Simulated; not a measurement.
Species: Sm3+. Configuration: [Xe] 4f5 (the NIST ground configuration).

All-electron calculation, Dirac Kohn-Sham, Wu-Cohen GGA, spin-unpolarised, spherical densities, finite nucleus; open shells fill j = l - 1/2 first; Fermi nuclear charge, rms radius 5.0819 fm. Program: a radial shooting solver on a logarithmic mesh with Libxc functionals.

Energy parts (eV):
| part | energy |
|---|---|
| total | -283854.45 |
| kinetic | 307746.92 |
| electron-nucleus | -693733.79 |
| Hartree | 108513.03 |
| exchange-correlation | -6380.62 |

Orbitals (lengths in bohr, moments of r in powers of bohr; r(max) is where P^2 peaks; r(90%) holds 90 % of the orbital's charge):
orbital  occ.  eigenvalue (eV)  r(90%)   r(max)
1s1/2       2        -46651.71  0.0411  0.01449
2s1/2       2        -7645.818   0.150  0.08233
2p1/2       2        -7250.272   0.133  0.06236
2p3/2       4        -6647.409   0.142  0.06800
3s1/2       2        -1699.848   0.374   0.2339
3p1/2       2        -1529.340   0.367   0.2209
3p3/2       4        -1407.316   0.385   0.2329
3d3/2       4        -1110.942   0.357   0.1857
3d5/2       6        -1084.443   0.363   0.1891
4s1/2       2        -362.6718   0.831   0.5396
4p1/2       2        -297.2266   0.862   0.5452
4p3/2       4        -270.2881   0.903   0.5707
4d3/2       4        -162.4024   0.995   0.5819
4d5/2       6        -157.5704    1.01   0.5903
4f5/2       5         -32.6204    1.54   0.6027
4f7/2       0         -32.0202    1.56   0.6075
5s1/2       2         -70.9884    1.98    1.247
5p1/2       2         -52.7367    2.22    1.355
5p3/2       4         -48.7954    2.33    1.426
5d3/2       0         -24.6220    3.27    1.840
5d5/2       0         -24.2172    3.32    1.869
6s1/2       0         -21.7729    4.51    2.979

The highest occupied level is 4f5/2 at -32.620 eV. The electron density at the nucleus is 5.328e+05 e/bohr^3. Summed over all electrons, <r^2> = 36.22 bohr^2, which gives a Langevin (diamagnetic) susceptibility term of -28.7 x 10^-6 cm^3/mol. For comparison, the ionisation energy in NIST's Atomic Spectra Database is 41.6 eV (semi-empirical). In exact Kohn-Sham theory the highest level is minus the ionisation energy, but local and semilocal functionals leave it too shallow, through self-interaction and a potential that decays too fast; potentials with the right tail come closer. The density falls to 0.001 e/bohr^3 at r = 3.31 bohr.

Beside tabulated values, note that spin-unpolarised runs miss the spin-polarisation part of the exchange energy of open shells.

The run behind this took 0.11 s of wall time on one thread (processor not recorded).
